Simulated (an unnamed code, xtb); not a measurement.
Species: TiI2, charge 0, multiplicity 3. The spin state was set by rule; other spins were not relaxed. SMILES: [I][Ti][I]

Atoms: Ti1, I2, I3. Bonds: Ti1-I2, Ti1-I3.

Optimised bond lengths (Å) and angles (degrees) at several levels: GFN-FF with xtb; GFN2-xTB with xtb; B3LYP-D3(BJ)/def2-TZVP with the unnamed code. The GFN-FF run started from the B3LYP geometry made exactly linear, so its angle is held by symmetry and was not checked by frequencies; the B3LYP run started from the bent GFN2-xTB geometry.

| coordinate | GFN-FF | GFN2-xTB | B3LYP-D3(BJ)/def2-TZVP |
|---|---|---|---|
| Ti1-I2 | 2.335 | 2.602 | 2.614 |
| I2-Ti1-I3 | 180.0 | 115.4 | 179.9 |
